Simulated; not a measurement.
Species: Ru XIII. Configuration: [Ar] 3d10 4s2 4p(1/2: 2, 3/2: 0). Calculated with a radial shooting solver on a logarithmic mesh with Libxc functionals: Dirac Kohn-Sham, BLYP, spin-unpolarised, spherical densities, finite nucleus; Fermi nuclear charge, rms radius 4.4809 fm.

Spin-orbit splittings of the eigenvalues, e(l+1/2) - e(l-1/2), with zeta = 2 splitting/(2l+1) and mean radii in bohr:

| shell | occ. | splitting (eV) | zeta (eV) | <r> j=l-1/2 | <r> j=l+1/2 |
|---|---|---|---|---|---|
| 2p | 6 | 131.2 | 87.44 | 0.1235 | 0.1283 |
| 3p | 6 | 22.58 | 15.06 | 0.3928 | 0.4031 |
| 3d | 10 | 4.451 | 1.781 | 0.3767 | 0.3800 |
| 4p | 2 | 4.945 | 3.297 | 0.9514 | 0.9691 |

Cost: the calculation behind this needed 0.13 s of wall time on one thread (processor not recorded).
